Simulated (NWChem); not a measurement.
|  | SMILES | formula | geometry optimised at |
|---|---|---|---|
| A | [F][MgH] | MgHF | PBE0/def2-SVP |
| B | [Cl][AlH][I] | AlHICl | PBE0/def2-SVP |
| C | C[Si]O | CH4OSi, singlet | PBE-D3(BJ)/def2-SVP |
| D | ClI | ICl | PBE-D3(BJ)/def2-SVP |

Problem. Rank by lowest singlet excitation energy, lowest first, as NWChem gives it at PBE/def2-SVPD, TDA; def2 core potentials past Kr. Flexible species stand in one conformer each, which need not be the lowest.

Solution. D (2.29 eV), C (3.45 eV), B (4.43 eV), A (6.32 eV)
